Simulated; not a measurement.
Question: Coulomb parameter of the 5f shell of the fermium ion Fm2+ in the model configuration [Rn] 5f10 6d2, as a second difference U = [E(n + 0.5) + E(n - 0.5) - 2 E(n)] / (0.5)^2 with all orbitals relaxed. "Bare": the charge of the atom changes with n. "Screened": the 6d shell takes up the change at fixed total charge, which measures U(5f,5f) + U(6d,6d) - 2 U(5f,6d). Calculated with a radial shooting solver on a logarithmic mesh with Libxc functionals: Dirac Kohn-Sham, PBE, spin-unpolarised, spherical densities, finite nucleus; open shells are shared between the two j in proportion to 2j + 1; Fermi nuclear charge, rms radius 5.89 fm (estimated from 0.836 A^(1/3) + 0.57 fm). Estimate both.

Answer: U(bare) = 14.732 eV, U(screened by 6d) = 3.324 eV.

Run times: 5 timed runs behind this needed 0.3 to 0.32 s of wall time each (median 0.32 s), on one thread (processor not recorded).
